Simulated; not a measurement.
Species: Ac IV. Configuration: [Xe] 4f14 5d8 6s2 6p6 7s2 (not the ground configuration).

Method: Dirac Kohn-Sham, PBE, spin-unpolarised, spherical densities, point nucleus; open shells fill j = l - 1/2 first; computed with a radial shooting solver on a logarithmic mesh with Libxc functionals.

Energy parts (eV):
| part | energy |
|---|---|
| total | -701467.41 |
| kinetic | 846218.55 |
| electron-nucleus | -1795158.91 |
| Hartree | 259678.85 |
| exchange-correlation | -12205.91 |

Orbitals (lengths in bohr, moments of r in powers of bohr; r(max) is where P^2 peaks):
| orbital | occ. | eigenvalue (eV) | r(max) | <r> | small-component weight |
|---|---|---|---|---|---|
| 1s1/2 | 2 | -106939.4 | 0.008600 | 0.01432 | 1.18e-01 |
| 2s1/2 | 2 | -19759.99 | 0.05100 | 0.05941 | 2.77e-02 |
| 2p1/2 | 2 | -19030.33 | 0.03671 | 0.04832 | 2.78e-02 |
| 2p3/2 | 4 | -15778.96 | 0.04527 | 0.05815 | 2.38e-02 |
| 3s1/2 | 2 | -4962.389 | 0.1438 | 0.1545 | 9.44e-03 |
| 3p1/2 | 2 | -4632.225 | 0.1334 | 0.1455 | 9.39e-03 |
| 3p3/2 | 4 | -3889.657 | 0.1504 | 0.1632 | 8.22e-03 |
| 3d3/2 | 4 | -3362.526 | 0.1160 | 0.1410 | 8.11e-03 |
| 3d5/2 | 6 | -3209.408 | 0.1206 | 0.1463 | 7.81e-03 |
| 4s1/2 | 2 | -1268.323 | 0.3208 | 0.3374 | 3.38e-03 |
| 4p1/2 | 2 | -1121.313 | 0.3171 | 0.3364 | 3.27e-03 |
| 4p3/2 | 4 | -930.9861 | 0.3507 | 0.3722 | 2.82e-03 |
| 4d3/2 | 4 | -695.5506 | 0.3392 | 0.3708 | 2.62e-03 |
| 4d5/2 | 6 | -660.2684 | 0.3490 | 0.3817 | 2.51e-03 |
| 4f5/2 | 6 | -351.7310 | 0.2998 | 0.3755 | 2.16e-03 |
| 4f7/2 | 8 | -342.8307 | 0.3041 | 0.3810 | 2.12e-03 |
| 5s1/2 | 2 | -306.6664 | 0.6733 | 0.7105 | 1.05e-03 |
| 5p1/2 | 2 | -251.0075 | 0.6954 | 0.7420 | 9.63e-04 |
| 5p3/2 | 4 | -207.3403 | 0.7658 | 0.8186 | 8.19e-04 |
| 5d3/2 | 4 | -125.5116 | 0.8344 | 0.9220 | 6.44e-04 |
| 5d5/2 | 4 | -118.9527 | 0.8576 | 0.9486 | 6.13e-04 |
| 6s1/2 | 2 | -74.4504 | 1.416 | 1.514 | 2.82e-04 |
| 6p1/2 | 2 | -57.3778 | 1.535 | 1.664 | 2.35e-04 |
| 6p3/2 | 4 | -48.7669 | 1.696 | 1.843 | 1.95e-04 |
| 6d3/2 | 0 | -27.4305 | 2.117 | 2.387 | 1.18e-04 |
| 6d5/2 | 0 | -26.4826 | 2.181 | 2.456 | 1.12e-04 |
| 7s1/2 | 2 | -24.3961 | 3.037 | 3.213 | 7.28e-05 |
| 7p1/2 | 0 | -19.6008 | 3.417 | 3.628 | 5.86e-05 |
| 7p3/2 | 0 | -17.7376 | 3.730 | 3.938 | 5.14e-05 |

The highest occupied level is 7s1/2 at -24.396 eV. The configuration is held as typed, so some empty levels lie below it. Summed over all electrons, <r^2> = 68.26 bohr^2, which gives a Langevin (diamagnetic) susceptibility term of -54.1 x 10^-6 cm^3/mol.

Run on one thread of a shared host, so times are rough (Arm Neoverse N1): 0.28 s of CPU time, 0.28 s wall, 15 iterations on 2585 mesh points.
